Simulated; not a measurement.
All-electron atom: Mc in [Rn] 5f14 6d10 7s2 7p3 (a chosen configuration; the ground configuration is not known). All-electron calculation, Dirac Kohn-Sham, PBEsol, spin-unpolarised, spherical densities, point nucleus; open shells are shared between the two j in proportion to 2j + 1. Program: a radial shooting solver on a logarithmic mesh with Libxc functionals.

Spin-orbit splittings of the eigenvalues, e(l+1/2) - e(l-1/2), with zeta = 2 splitting/(2l+1) and mean radii in bohr:

| shell | occ. | splitting (eV) | zeta (eV) | <r> j=l-1/2 | <r> j=l+1/2 |
|---|---|---|---|---|---|
| 2p | 6 | ? | ? | 0.02918 | 0.04326 |
| 3p | 6 | 3102 | 2068 | 0.09339 | 0.1185 |
| 3d | 10 | 505.3 | 202.1 | 0.1008 | 0.1075 |
| 4p | 6 | 892.1 | 594.7 | 0.2130 | 0.2585 |
| 4d | 10 | 138.0 | 55.18 | 0.2495 | 0.2612 |
| 4f | 14 | 40.95 | 11.70 | 0.2402 | 0.2456 |
| 5p | 6 | 260.8 | 173.9 | 0.4346 | 0.5226 |
| 5d | 10 | 35.74 | 14.30 | 0.5491 | 0.5743 |
| 5f | 14 | 7.927 | 2.265 | 0.6507 | 0.6660 |
| 6p | 6 | 58.14 | 38.76 | 0.9131 | 1.137 |
| 6d | 10 | 4.926 | 1.970 | 1.421 | 1.524 |
| 7p | 3 | 5.292 | 3.528 | 2.497 | 3.615 |

Estimate the 2p splitting.

Answer. 12750 eV (zeta = 8502 eV).

Time and hardware: the run behind this took 0.33 s of wall time on one thread (processor not recorded).
